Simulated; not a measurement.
The numbers below are computed, except where a source is named.
Pu III, configuration [Rn] 5f4 6d2 (not the ground configuration).

Code: a radial shooting solver on a logarithmic mesh with Libxc functionals. Model: Dirac Kohn-Sham, BLYP, spin-unpolarised, spherical densities, point nucleus; open shells are shared between the two j in proportion to 2j + 1.

Energy parts (eV):
part                       energy
total                  -807971.58
kinetic                1004194.27
electron-nucleus      -2096987.89
Hartree                 298400.64
exchange-correlation    -13578.61

Orbitals (lengths in bohr, moments of r in powers of bohr; r(90%) holds 90 % of the orbital's charge):
orbital     occ.  eigenvalue (eV)  r(90%)  small-component weight
1s1/2          2        -122135.1  0.0245                1.34e-01
2s1/2          2        -23013.01  0.0866                3.18e-02
2p1/2          2        -22199.61  0.0749                3.19e-02
2p3/2          4        -17933.61  0.0888                2.67e-02
3s1/2          2        -5864.866   0.210                1.09e-02
3p1/2          2        -5496.568   0.202                1.09e-02
3p3/2          4        -4507.971   0.229                9.36e-03
3d3/2          4        -3932.495   0.204                9.26e-03
3d5/2          6        -3734.533   0.211                8.88e-03
4s1/2          2        -1528.583   0.443                4.00e-03
4p1/2          2        -1361.894   0.445                3.90e-03
4p3/2          4        -1101.293   0.497                3.31e-03
4d3/2          4        -838.2300   0.503                3.10e-03
4d5/2          6        -790.6820   0.519                2.96e-03
4f5/2          6        -444.6042   0.523                2.62e-03
4f7/2          8        -431.9796   0.530                2.56e-03
5s1/2          2        -358.7250   0.902                1.32e-03
5p1/2          2        -292.9706   0.943                1.22e-03
5p3/2          4        -229.4087    1.05                1.01e-03
5d3/2          4        -133.3818    1.20                8.17e-04
5d5/2          6        -123.8652    1.24                7.72e-04
5f5/2    1.71429         -22.5514    1.99                3.84e-04
5f7/2    2.28571         -21.3535    2.04                3.68e-04
6s1/2          2         -68.2791    1.97                3.32e-04
6p1/2          2         -48.6500    2.21                2.69e-04
6p3/2          4         -37.7186    2.55                2.05e-04
6d3/2        0.8         -16.0860    3.77                9.75e-05
6d5/2        1.2         -15.2480    3.93                8.90e-05

The highest occupied level is 6d5/2 at -15.248 eV. The density falls to 0.001 e/bohr^3 at r = 4.16 bohr. Summed over all electrons, <r^2> = 63.95 bohr^2, which gives a Langevin (diamagnetic) susceptibility term of -50.6 x 10^-6 cm^3/mol.

The calculation behind this took 0.3 s on one thread (processor not recorded).
